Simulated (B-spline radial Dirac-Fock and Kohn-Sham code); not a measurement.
**The L3-M23M23 Auger spectrum of Lr³⁺**

System: lawrencium as Lr³⁺, configuration [Rn] 5f14, inside a Watson sphere of charge -3 and radius 1.8 Å (a model of the Madelung potential; inside it an electron's potential energy is raised by 24.0 eV).

The run's input, task.json:

```json
{"items": [{
  "Z": 103,
  "q": 3,
  "cfg": [[1, 0, 2], [2, 0, 2], [2, 1, 6], [3, 0, 2], [3, 1, 6], [3, 2, 10], [4, 0, 2], [4, 1, 6], [4, 2, 10], [4, 3, 14], [5, 0, 2], [5, 1, 6], [5, 2, 10], [5, 3, 14], [6, 0, 2], [6, 1, 6]],
  "A": 266,
  "rrms": 5.9465,
  "watson": [-3, 1.8],
  "do": ["binding", "quiet", "double"]
}]}
```

Launch: `python xray_run.py task.json out`

The computed values come from a radial B-spline solver: multi-electron Dirac-Fock with separately optimised hole states, Breit and Lamb-shift corrections added in first order. The two-hole levels come from diagonalising the Coulomb interaction among the jj configurations; intensities are independent-particle Coulomb rates. Kinetic energies are from the vacuum level. Electron correlation is not included.

| kinetic energy (eV) | J | leading jj holes (weight) | leading LS term (weight) | intensity (%) |
| --- | --- | --- | --- | --- |
| 7258.0 | 0 | M2M2 (1.00) | ³P0 (0.66) | 0.1 |
| 8888.6 | 2 | M2M3 (1.00) | ¹D2 (0.67) | 34.5 |
| 8902.4 | 1 | M2M3 (1.00) | ³P1 (1.00) | 15.0 |
| 10487.9 | 0 | M3M3 (1.00) | ¹S0 (0.66) | 12.0 |
| 10516.2 | 2 | M3M3 (1.00) | ³P2 (0.67) | 38.5 |

The strongest line, by its leading LS label ³P2, lies at 10516.2 eV. The mean weight of the leading component is 1.00 in jj and 0.73 in LS coupling, so jj labels describe these levels better.
